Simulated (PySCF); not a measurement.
Ga(H)(F)2(HOMe) (CH5F2GaO), SMILES CO.[F][GaH][F] (of its parts, which are bonded in the computed structure), neutral, multiplicity 1.

Geometry optimised at PBE0-D3(BJ)/def2-SVP. The structure was generated by enumeration; whether it is a known compound was not checked.

All values below come from PBE/def2-TZVP (PySCF).

Computed frontier levels, gap, dipole moment and polarisability:
- highest occupied level = -7.80 eV
- lowest empty level = -0.82 eV
- orbital gap = 6.98 eV
- dipole moment = 3.80 D
- quadrupole, principal values (traceless, Buckingham form, about the centre of nuclear charge) = -7.61, -3.95, 11.57 D·Å
- mean static polarisability = 45.3 bohr³ (6.72 Å³)
- polarisability, principal values = 41.0, 43.6, 51.4 bohr³
